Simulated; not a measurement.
Results of a calculation; reference values are marked as such.
Task: Ra23+, 65 electrons, occupied as [Kr] 4d10 4f14 5s2 5p3. Level of theory: scalar-relativistic Kohn-Sham, PBEsol, spin-polarised, spherical densities, finite nucleus; open shells are filled with parallel spins first (spin-orbit coupling, left out, can overturn this in heavy ions); Fermi nuclear charge, rms radius 5.7211 fm (a radial shooting solver on a logarithmic mesh with Libxc functionals). Some entries of the table are withheld. Estimate them.

| orbital | occ. | eigenvalue (eV) | <r^2> (bohr^2) | r(max) (bohr) |
|---|---|---|---|---|
| 1s up | 1 | -104658.5 | 0.0002965 | 0.008788 |
| 1s down | 1 | -104657.6 | 0.0002965 | 0.008788 |
| 2s up | 1 | -19697.89 | 0.004453 | 0.05167 |
| 2s down | 1 | -19697.42 | 0.004453 | 0.05167 |
| 2p up | 3 | -16698.68 | 0.003895 | 0.04364 |
| 2p down | 3 | -16697.98 | 0.003895 | 0.04364 |
| 3s up | 1 | -5298.552 | 0.02850 | 0.1459 |
| 3s down | 1 | -5298.004 | 0.02850 | 0.1459 |
| 3p up | 3 | -4455.077 | 0.03007 | 0.1475 |
| 3p down | 3 | -4454.467 | 0.03006 | 0.1475 |
| 3d up | 5 | -3671.929 | 0.02494 | 0.1203 |
| 3d down | 5 | -3671.337 | 0.02494 | 0.1203 |
| 4s up | 1 | -1702.641 | 0.1322 | 0.3252 |
| 4s down | 1 | -1701.674 | 0.1321 | 0.3252 |
| 4p up | 3 | -1424.724 | 0.1521 | 0.3451 |
| 4p down | 3 | -1423.656 | 0.1519 | 0.3451 |
| 4d up | 5 | -1127.867 | 0.1655 | 0.3482 |
| 4d down | 5 | -1126.613 | 0.1650 | 0.3482 |
| 4f up | 7 | -807.2993 | (1) | 0.3041 |
| 4f down | 7 | -805.8687 | (2) | 0.3040 |
| 5s up | 1 | -739.5257 | 0.5185 | (3) |
| 5s down | 1 | -732.9038 | 0.5165 | (4) |
| 5p up | 3 | -643.9964 | 0.6123 | 0.7231 |
| 5p down | 0 | -636.9298 | 0.6122 | 0.7211 |

Result: 
(1) 4f up <r^2> (bohr^2): 0.1654
(2) 4f down <r^2> (bohr^2): 0.1642
(3) 5s up r(max) (bohr): 0.6652
(4) 5s down r(max) (bohr): 0.6628

The run behind this took 0.25 s of wall time on one thread (processor not recorded).
